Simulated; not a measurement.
The rubidium ion Rb2+, 35 electrons, occupied as [Ar] 3d8 4s2 4p5 5s2 (not the ground configuration).

All-electron calculation, scalar-relativistic Kohn-Sham, BLYP, spin-unpolarised, spherical densities, finite nucleus; Fermi nuclear charge, rms radius 4.2036 fm. Program: a radial shooting solver on a logarithmic mesh with Libxc functionals.

Energy parts (Ry):
part                        energy
total                  -5941.80830
kinetic                 6086.62601
electron-nucleus      -14174.95490
Hartree                 2343.15309
exchange-correlation    -196.63250

Orbitals (lengths in bohr, moments of r in powers of bohr):
1s: occ. 2; eigenvalue (Ry) -1110.601; <r^2> 0.002188
2s: occ. 2; eigenvalue (Ry) -153.2802; <r^2> 0.03726
2p: occ. 6; eigenvalue (Ry) -136.5362; <r^2> 0.02940
3s: occ. 2; eigenvalue (Ry) -26.62490; <r^2> 0.2888
3p: occ. 6; eigenvalue (Ry) -21.23342; <r^2> 0.2989
3d: occ. 8; eigenvalue (Ry) -12.39267; <r^2> 0.2997
4s: occ. 2; eigenvalue (Ry) -4.97519; <r^2> 1.907
4p: occ. 5; eigenvalue (Ry) -3.56578; <r^2> 2.374
4d: occ. 0; eigenvalue (Ry) -1.59606; <r^2> 4.437
5s: occ. 2; eigenvalue (Ry) -1.30719; <r^2> 11.23
5p: occ. 0; eigenvalue (Ry) -0.97816; <r^2> 15.28

The highest occupied level is 5s at -17.785 eV. The configuration is held as typed, so some empty levels lie below it. The density falls to 0.001 e/bohr^3 at r = 4.56 bohr. The electron density at the nucleus is 5.591e+04 e/bohr^3 (large components only).

Cost: the run behind this needed 0.15 s of wall time on one thread (processor not recorded).
